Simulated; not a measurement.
Q: The mean radii <r> (bohr) of the occupied orbitals of an atom or ion are listed with their occupations. Method: scalar-relativistic Kohn-Sham, PBE, spin-unpolarised, spherical densities, point nucleus; computed with a radial shooting solver on a logarithmic mesh with Libxc functionals.

| orbital | occ. | <r> |
|---|---|---|
| 1s | 2 | 0.01137 |
| 2s | 2 | 0.04759 |
| 2p | 6 | 0.04610 |
| 3s | 2 | 0.1204 |
| 3p | 6 | 0.1260 |
| 3d | 7 | 0.1142 |

Name the element and its charge.

A: Z = 103, lawrencium, charge +78: Lr78+ in [Ar] 3d7. The 1s radius gives Z: for a bare nucleus <r> = (2 gamma + 1)/(2Z) with gamma = sqrt(1 - (Z/c)^2), 0.01126 bohr for Z = 103, and screening makes it slightly larger (0.01137 here). The occupations add up to 25, and the charge is Z minus that.

Timing: the calculation behind this took 0.08 s on one thread (processor not recorded).
